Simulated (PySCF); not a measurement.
Input for PySCF:
```python
from pyscf import gto, scf, dft

mol = gto.M(
    atom='''
C    -0.001662    0.754022   -0.000887
C     1.288373    1.021459   -0.013454
Cl   -0.624479   -0.849898    0.006946
H    -0.773014    1.508554    0.005532
H     2.034912    0.246855   -0.019613
H     1.633983    2.039976   -0.017955
''',
    basis='def2-svp',
    charge=0,
    spin=0,
    verbose=4,
)

mf = dft.RKS(mol)
mf.xc = 'pbe'
mf.kernel()
```

### Question
Give the nuclear repulsion energy at the level PBE/def2-SVP run with PySCF.

### Answer
89.4439 Eh

### Question
What HOMO-LUMO gap does PBE/def2-SVP give?

### Answer
5.23 eV

### Question
Estimate the dipole moment that PBE/def2-SVP returns for this input.

### Answer
1.16 D

### Question
Predict the HOMO energy from PBE/def2-SVP.

### Answer
-6.20 eV

### Question
Predict the number of basis functions from PBE/def2-SVP.

### Answer
61
